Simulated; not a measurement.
Reactions of GeH₆SeSi (`[SiH3][Se][GeH3]`).

Isolated molecules relaxed with PBE0-D4/def2-TZVP; ΔE leaves out vibrations. CBS: MP2 limit from def2 TZ/QZ plus the TZ coupled-cluster correction, frozen cores. This one scheme is used for every species. Elements past krypton have def2 core potentials. For Ge, Se, Te outer-core shells are correlated without core-valence functions, which leaves a few kJ/mol of doubt a bond. Scalar relativity is left out up to krypton. One conformer a species, not always the lowest.

Order these by ΔE at CCSD(T)/CBS, lowest first. (An estimate is asked.)
A. `[SiH3][Se][GeH3]` + `C[SiH2]O` → `C[SiH2]O[SiH3]` + `[GeH3][SeH]`
B. `[SiH3][Se][GeH3]` + `NB(O)F` → `NB(F)[O][GeH3]` + `[SiH3][SeH]`
C. `[SiH3][Se][GeH3]` + `OCS[SiH3]` → `[SiH3]OCS[SiH3]` + `[GeH3][SeH]`
D. `[SiH3][Se][GeH3]` + `BN` → `B[NH][GeH3]` + `[SiH3][SeH]`
E. `[SiH3][Se][GeH3]` + `ClC[TeH]` → `[SiH3][Te]CCl` + `[GeH3][SeH]`

A (-37.7 kJ/mol), C (-13.9 kJ/mol), E (+8.4 kJ/mol), B (+28.5 kJ/mol), D (+64.2 kJ/mol).

Largest T1 diagnostic: 0.013, for `B[NH][GeH3]`.

Wall times of runs on species here (6 to 13 atoms): PBE0-D4/def2-TZVP relaxation (13 runs), 3.3 to 80 s each; PBE0-D4/def2-TZVP vibrational analysis (12 runs), 9 s to 6.1 min each. They ran on 2 to 4 threads of various Arm Neoverse and Intel Xeon processors (where recorded). Some hosts were shared, so the times are rough. The program was a development build.
